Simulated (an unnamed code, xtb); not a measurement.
PBE against CCSD(T) for BH2F, multiplicity 1. Each level is taken at its own relaxed geometries (xtb for GFN1-xTB, GFN2-xTB; the unnamed code for the rest; where no basis is named, def2-TZVP; correlated levels with the program's default frozen cores; DFT functionals carry a dispersion term only where D3 is named).

The structure compared is the lowest at CCSD(T) among those that both levels reach and that pass the checks made (modes over 15 cm⁻¹, clear bonding, no singlet with degenerate open orbitals and, where defined, T1 under 0.022 for singlets or 0.03 for open shells and <S²> within 0.1 of the pure value). Its geometry at CCSD(T):

```xyz
4

B      0.0240     0.0000    -0.0463
F     -0.5862    -0.0001     1.1280
H     -0.6573     0.0000    -1.0286
H      1.2195     0.0000    -0.0531
```
Charge 0, spin multiplicity 1.

| quantity | GFN1-xTB | GFN2-xTB | BLYP/6-31G* | HF/STO-3G | PBE | r2SCAN | MP2 | CCSD(T) | PBE − CCSD(T) |
|---|---|---|---|---|---|---|---|---|---|
| mean B–H bond (Å) | 1.181 | 1.172 | 1.203 | 1.167 | 1.204 | 1.197 | 1.192 | 1.195 | +0.009 |
| mean F–B bond (Å) | 1.323 | 1.305 | 1.334 | 1.293 | 1.329 | 1.320 | 1.325 | 1.323 | +0.006 |
| highest mode (cm⁻¹) | 2610 | 2667 | 2653 | 3297 | 2616 | 2668 | 2748 | 2705 | -89 |
| harmonic zero-point energy (kcal/mol) | 13.46 | 13.63 | 14.07 | 17.13 | 13.75 | 14.10 | 14.44 | 14.28 | -0.53 |

The ab initio and DFT runs are restricted. Only some starts were tried; other isomers or loose complexes may lie lower. Modes are matched by rank, not by symmetry. 

CCSD(T) is a level with limits of its own, so these are differences from it and not errors. Differences are taken before rounding.
Bonds are judged by distance (1.2 times the sum of covalent radii, 1.32 for bridging hydrogen, 1.5 where pieces are held stiffly; atoms across a flat four-ring of two O, N, S or halogen bridges, and doubly bridged s-block atoms, are not joined).
